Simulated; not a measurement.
Reactions of `[OH][Ge]([OH])([F])[Cl]`.

Gas-phase electronic energies from the program, PBE0-D4/def2-TZVP geometries. CCSD(T)/CBS is the MP2 limit (def2-TZVPP, def2-QZVPP) plus CCSD(T) − MP2 in def2-TZVPP, frozen cores. This one scheme is used for every species, atoms too. DFT in def2-TZVPP. No spin–orbit coupling; open shells (•) take unrestricted orbitals. Spin–orbit coupling would lower the free atoms: a little for Cl, F, O; clearly for Ge. For Ge outer-core shells are correlated without core-valence functions, so the limit isn't a true one: a few kJ/mol of doubt a bond, and 10 to 20 or more in all where bonds break to atoms. Scalar relativity is left out up to krypton. One conformer a species, not always the lowest.

```tsv
reaction	B2PLYP (kcal/mol)
`[OH][Ge]([OH])([F])[Cl]` → Cl• + `[OH][Ge]([OH])[F]`•	95.5
`[OH][Ge]([OH])([F])[Cl]` + CH₃OH → `C[O][Ge]([OH])([F])[Cl]` + H₂O	-0.1
`[OH][Ge]([OH])([F])[Cl]` + H₂O → `[OH][Ge]([OH])([OH])[Cl]` + H–F	6.1
`[OH][Ge]([OH])([F])[Cl]` + CH₄ → `[CH3][Ge]([OH])([OH])[Cl]` + H–F	16.7
`[OH][Ge]([OH])([F])[Cl]` + H₂ → `[OH][GeH]([OH])[F]` + HCl	11.0
`[OH][Ge]([OH])([F])[Cl]` → Cl• + F• + Ge• + 2 H• + 2 O•	592.7
`[OH][Ge]([OH])([F])[Cl]` → F• + `[OH][Ge]([OH])[Cl]`•	126.8
`[OH][Ge]([OH])([F])[Cl]` + HCl → `[OH][Ge]([OH])([Cl])[Cl]` + H–F	-0.1
`[OH][Ge]([OH])([F])[Cl]` → `[F][Ge][Cl]` + `OO`	107.9
`[OH][Ge]([OH])([F])[Cl]` + CH₄ → `[CH3][Ge]([OH])([F])[Cl]` + H₂O	8.9
```

(1) Give the CCSD(T)/CBS values in the same order. (Estimate.)

Largest T1 diagnostic: 0.015, for `[OH][Ge]([OH])[F]`•.

Results:

(1) Computed: 102.3, -1.5, 5.1, 13.0, 11.2, 607.3, 132.9, -1.9, 111.3, 6.5 kcal/mol.

Wall times of runs on species here (2 to 10 atoms): CCSD(T)/def2-QZVPP single point (7 runs), 0.15 to 87 s each on 2 threads; PBE0-D4/def2-TZVP vibrational analysis (13 runs), 0.15 s to 3.1 min each on 2 to 4 threads, plus one NVIDIA H100 GPU for one of the runs. They ran on AMD EPYC 7R13 or Arm Neoverse V1 (where recorded). Some hosts and some GPUs were shared with other jobs. The program was a development build.
